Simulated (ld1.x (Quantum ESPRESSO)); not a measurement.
# Scattering properties, ultrasoft potential for neon (Ne)

```
Element                 : Ne (Z = 10)
Generator               : ld1.x (Quantum ESPRESSO) 7.5
Type                    : ultrasoft
Functional              : PBEsol
Relativity              : non-relativistic
Frozen core             : [He]
Valence charge          : 8
Reference configuration : 2s2 2p6
Partial waves           : 2s (bound): rcut 0.40, rcutus 0.55 bohr; 2s channel at 0.45 Ry: rcut 0.40, rcutus 0.55 bohr; 2p (bound): rcut 1.25, rcutus 1.60 bohr; 2p channel at -0.2 Ry: rcut 1.25, rcutus 1.60 bohr; 3d channel at -0.15 Ry: rcut 1.55, rcutus 1.90 bohr; 3d channel at 1.2 Ry: rcut 1.55, rcutus 1.90 bohr
Local potential         : all-electron potential smoothed inside 0.50 bohr (lloc = -1)
Core correction         : none
Augmentation charge     : PSQ, radius 0.30 bohr
```

The phase is arctan(r·u′/u) with u = r·R(r), unwrapped; energies in Ry, scanned from -5 to 5 Ry. A pole is an energy at which the radial function vanishes at the test radius. The pseudo phase is shifted by a multiple of π to meet the all-electron one at the reference energy, and phase errors are pseudo minus all-electron; the curves can meet again beyond the range given. Levels narrower than the energy grid can be missing from the lists of poles.

**Question.** For each channel, where are the poles, and over which energies does the pseudopotential scatter like the atom?

**Answer.**

| channel | radius (bohr) | reference energy (Ry) | poles, all-electron | poles, pseudo | unbroken range about the reference energy with phases within 0.05 rad | phase error 1 Ry above the reference energy (rad) |
| --- | --- | --- | --- | --- | --- | --- |
| s | 2.05 | -2.65 | -2.48 | -2.48 | the whole range | -0.000 |
| p | 2.05 | -0.98 | -0.70 | -0.70, 1.45 | below 0.9 | -0.000 |
| d | 2.05 | -0.15 | none | none | the whole range | -0.000 |

The ghost test of this file was not conclusive. Its overlap operator is not positive definite in a basis up to 400 Ry (lowest eigenvalue p -0.46), so the file is unfit for use: the generalised eigenproblem breaks down once the basis is large enough, and its test numbers describe a broken file.

Phases in the d channel:

```tsv
E (Ry)	all-electron	pseudo
-5.00	1.375	1.374
-4.74	1.371	1.370
-4.48	1.366	1.365
-4.22	1.361	1.361
-3.96	1.356	1.356
-3.70	1.351	1.351
-3.44	1.345	1.345
-3.18	1.339	1.338
-2.92	1.332	1.332
-2.66	1.325	1.324
-2.40	1.316	1.316
-2.14	1.308	1.307
-1.88	1.298	1.297
-1.62	1.286	1.286
-1.36	1.274	1.274
-1.10	1.260	1.260
-0.84	1.244	1.244
-0.58	1.226	1.226
-0.32	1.204	1.204
-0.06	1.179	1.179
0.20	1.148	1.148
0.46	1.110	1.110
0.72	1.063	1.062
0.98	1.001	1.001
1.24	0.919	0.919
1.50	0.804	0.805
1.76	0.639	0.642
2.02	0.397	0.404
2.28	0.059	0.076
2.54	-0.332	-0.304
2.80	-0.677	-0.644
3.06	-0.929	-0.895
3.32	-1.101	-1.068
3.58	-1.220	-1.189
3.84	-1.307	-1.276
4.10	-1.373	-1.341
4.36	-1.424	-1.391
4.62	-1.466	-1.432
4.88	-1.502	-1.465
```

Cost: the calculation behind this took 1.4 s on one thread (processor not recorded).
